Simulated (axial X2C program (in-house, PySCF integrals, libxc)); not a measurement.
# Which molecule has these constants?

Computed with an in-house all-electron X2C program for linear molecules (integrals from PySCF), spin-free (one-electron X2C) or two-component (2c: spin–orbit coupling with atomic mean-field Coulomb and Gaunt terms, which also bring small scalar terms), in Dyall basis sets with cores contracted in-house; open shells are unrestricted.

A two-component PBE0 calculation in a Dyall 3-zeta basis gave Re = 1.952 Å, ωe = 572.7 cm⁻¹, dipole magnitude 2.70 D, Ω = 1/2.

Question: Which molecule is it?
A. CF
B. FlF
C. GeF
D. PbF
E. SnF

Answer: E. The others have CF 1.268 Å and 1334.8 cm⁻¹ (Ω = 1/2); FlF 2.257 Å and 386.2 cm⁻¹ (Ω = 1/2); GeF 1.754 Å and 656.4 cm⁻¹ (Ω = 1/2); PbF 2.067 Å and 497.7 cm⁻¹ (Ω = 1/2).

Each entry is the lowest single determinant of a limited PBE0 search at one distance. De goes to single-determinant-based atoms at the same level (for ions the charge split of lowest energy) and is withheld (n/a) where an atom does not fit its ground term or J level. Main or longest-lived isotopes. Some light 2c atoms are not at their ground J level, so De misses part of their lowering (0.04 eV or less). The functionals have no current term, which raises determinants with orbital currents.

Run times: 5 timed runs behind this (inputs of 2 atoms) took 1.2 to 15 s of wall time each (median 6.3 s), on one thread of various Arm Neoverse and Intel Xeon processors. The hosts were shared with other jobs, which can slow a run.
